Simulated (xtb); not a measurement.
xtb input (GFN2-xTB):

```bash
xtb mol.xyz --gfn 2 --sp --chrg 1 --uhf 0
```
mol.xyz:
```
4

Zr    -0.04827567    -0.00636886     0.02062075
H      1.30674058    -0.37105990     1.13653967
H      0.31890802     1.65277099    -0.55102136
H      0.30537809    -1.02695673    -1.41034851
```

End of the output:

```
         :::::::::::::::::::::::::::::::::::::::::::::::::::::
         ::                     SUMMARY                     ::
         :::::::::::::::::::::::::::::::::::::::::::::::::::::
         :: total energy              -2.614329283383 Eh    ::
         :: gradient norm              0.037522325392 Eh/a0 ::
         :: HOMO-LUMO gap              2.894117761264 eV    ::
         ::.................................................::
         :: SCC energy                -2.625555698890 Eh    ::
         :: -> isotropic ES            0.125438201707 Eh    ::
         :: -> anisotropic ES          0.005158916029 Eh    ::
         :: -> anisotropic XC         -0.027500427051 Eh    ::
         :: -> dispersion             -0.000910956088 Eh    ::
         :: repulsion energy           0.011226415507 Eh    ::
         :: add. restraining           0.000000000000 Eh    ::
         :: total charge               1.000000000000 e     ::
         :::::::::::::::::::::::::::::::::::::::::::::::::::::

           -------------------------------------------------
          |                Property Printout                |
           -------------------------------------------------

    * Orbital Energies and Occupations

         #    Occupation            Energy/Eh            Energy/eV
      -------------------------------------------------------------
         1        2.0000           -0.8370528             -22.7774
         2        2.0000           -0.6570378             -17.8789
         3        2.0000           -0.6570378             -17.8789 (HOMO)
         4                         -0.5506810             -14.9848 (LUMO)
         5                         -0.5506810             -14.9848
         6                         -0.5478636             -14.9081
         7                         -0.5345967             -14.5471
         8                         -0.5345967             -14.5471
         9                         -0.4048243             -11.0158
        10                          0.1031453               2.8067
        11                          0.1031453               2.8067
        12                          0.3053135               8.3080
      -------------------------------------------------------------
                  HL-Gap            0.1063569 Eh            2.8941 eV
             Fermi-level           -0.6038594 Eh          -16.4319 eV

     #   Z          covCN         q      C6AA      α(0)
     1  40 Zr       2.545     1.326   178.919    31.470
     2   1 H        0.848    -0.109     5.928     3.816
     3   1 H        0.848    -0.109     5.928     3.816
     4   1 H        0.848    -0.109     5.928     3.816

 Mol. C6AA /au·bohr⁶  :        414.211701
Note: The following floating-point exceptions are signalling: IEEE_DENORMAL
normal termination of xtb
 Mol. C8AA /au·bohr⁸  :      38457.282401
 Mol. α(0) /au        :         42.917416

Wiberg/Mayer (AO) data.
largest (>0.10) Wiberg bond orders for each atom

 ---------------------------------------------------------------------------
     #   Z sym  total        # sym  WBO       # sym  WBO       # sym  WBO
 ---------------------------------------------------------------------------
     1  40 Zr   2.705 --     2 H    0.902     3 H    0.902     4 H    0.902
     2   1 H    0.988 --     1 Zr   0.902
     3   1 H    0.988 --     1 Zr   0.902
     4   1 H    0.988 --     1 Zr   0.902
 ---------------------------------------------------------------------------

Topologies differ in total number of bonds
Writing topology from bond orders to xtbtopo.mol

molecular dipole:
                 x           y           z       tot (Debye)
 q only:       -0.518      -0.068       0.221
   full:       -2.127      -0.281       0.908       5.921
molecular quadrupole (traceless):
                xx          xy          yy          xz          yz          zz
 q only:        0.729       0.160      -0.465      -0.519      -0.068      -0.264
  q+dip:        1.158       0.255      -0.738      -0.824      -0.109      -0.420
   full:        5.054       1.111      -3.222      -3.598      -0.475      -1.832

           -------------------------------------------------
          | TOTAL ENERGY               -2.614329283383 Eh   |
          | GRADIENT NORM               0.037522325392 Eh/α |
          | HOMO-LUMO GAP               2.894117761264 eV   |
           -------------------------------------------------

------------------------------------------------------------------------
------------------------------------------------------------------------
 total:
 SCF:
```
